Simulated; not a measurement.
A set of 12 reactions (substitution), with CCSD(T)/CBS values in kJ/mol:

| reaction | ΔE |
| --- | --- |
| `C[O][GeH]([F])[O]C` + `[OH][Al]([OH])[F]` → `C[O][Al]([OH])[F]` + `C[O][GeH]([OH])[F]` | 3.7 |
| `C[CH2][ZnH]` + `SS` → `CCSS` + `[ZnH2]` | 1.2 |
| `N=C(S)I` + H₂Te → `N=C(S)[TeH]` + HI | -16.2 |
| `C=C(C)CS` + `OBF` → `FBOCS` + `C=CC` | 66.3 |
| `C=CCN([SiH3])C=C` + `[OH][SnH3]` → `C=C[O][SnH3]` + `C=CN(C)[SiH3]` | 19.6 |
| `C[O][In]([CH3])[Cl]` + `NC(O)(F)F` → `COC(N)(F)F` + `[CH3][In]([OH])[Cl]` | -8.9 |
| `C=C(N)S` + HCl → `C=C(N)Cl` + H₂S | 12.9 |
| `[CH3][Al]([SiH3])[O][SiH3]` + `NBO` → `CNBO` + `[SiH3][O][AlH][SiH3]` | 84.1 |
| `C[CH2][Zn][CH2]C` + `N=C[SeH]` → `CC[Se]C=N` + `C[CH2][ZnH]` | -0.3 |
| `FC1[SiH2]S1` + NH₃ → `NC1[SiH2]S1` + H–F | -36.5 |
| `C/N=C\F` + `[AlH2][SeH]` → `C/N=C\[Se][AlH2]` + H–F | -10.4 |
| `O[CH](F)[GeH2][F]` + `[OH][GeH3]` → `OC(F)[O][GeH3]` + `[F][GeH3]` | -20.8 |

Computed with an electronic-structure code on PBE0-D4/def2-TZVP structures; ΔE is electronic, products minus reactants. CBS: MP2 limit from def2 TZ/QZ plus the TZ coupled-cluster correction, frozen cores. This one scheme is used for every species. Double bonds are as drawn, so ΔE can hold a change between cis and trans. DFT in def2-TZVPP. B3LYP here is the variant with VWN-RPA as its local correlation; programs differ in this. def2 core potentials past Kr. For Ge, I, In, Se, Sn, Te outer-core shells are correlated without core-valence functions, which leaves a few kJ/mol of doubt a bond. Scalar relativity is left out up to krypton. Each species was taken in one conformer, which may not be the lowest.

(1) Give the mean, mean absolute and largest difference (level minus CCSD(T)/CBS, kJ/mol) for: r2SCAN-D4, PBE0-D4, B3LYP-D4, ωB97X-V, PBE, r2SCAN, PBE0, MP2/def2-TZVPP, CCSD/def2-TZVPP, CCSD(T)/def2-TZVPP, MP2/def2-QZVPP, SCS-MP2/def2-QZVPP, HF/CBS(def2), MP2/CBS(def2). (Best estimate.)

The largest T1 diagnostic in the set is 0.016, for `[ZnH2]` (customary mark 0.02).

CCSD(T)/CBS is a level of theory with its own doubt, and the functionals carry their triple-zeta basis error, so these figures describe this set and don't rank the functionals.

Answers

(1) The program gave:
```
             level  mean  mean absolute  largest
         r2SCAN-D4  -0.5            5.8     15.0
           PBE0-D4  -0.7            3.9     10.0
          B3LYP-D4  -1.1            5.0     11.5
           ωB97X-V  -0.1            6.7     23.9
               PBE   0.5            6.0     16.1
            r2SCAN  -0.3            6.2     17.6
              PBE0   0.2            5.3     18.6
    MP2/def2-TZVPP  -0.2            2.7      7.5
   CCSD/def2-TZVPP   0.2            3.1     13.4
CCSD(T)/def2-TZVPP  -0.4            2.0      6.6
    MP2/def2-QZVPP   0.0            3.2    -10.4
SCS-MP2/def2-QZVPP  -0.3            0.9     -2.8
      HF/CBS(def2)  -1.5           12.1     45.7
     MP2/CBS(def2)   0.1            3.9    -13.1
```

Wall-clock times of runs on species here (2 to 18 atoms): PBE0-D4/def2-TZVPP single point (46 runs), 0.15 to 7.5 s each on 2 to 4 threads, plus one NVIDIA H100 GPU for 3 of the runs; wB97X-V/def2-TZVPP single point (46 runs), 0.4 to 12 s each on 2 to 4 threads, plus one NVIDIA H100 GPU for 3 of the runs; MP2/def2-QZVPP single point (31 runs), 4.7 to 36 s each on 2 to 4 threads, plus one NVIDIA H100 GPU for 3 of the runs; PBE0-D4/def2-TZVP vibrational analysis (34 runs), 1.2 s to 5.4 min each on 2 to 4 threads, plus one NVIDIA H100 GPU for one of the runs. They ran on various AMD EPYC, Arm Neoverse and Intel Xeon processors (where recorded). Some hosts and some GPUs were shared, so the times are rough. The program was a development build.
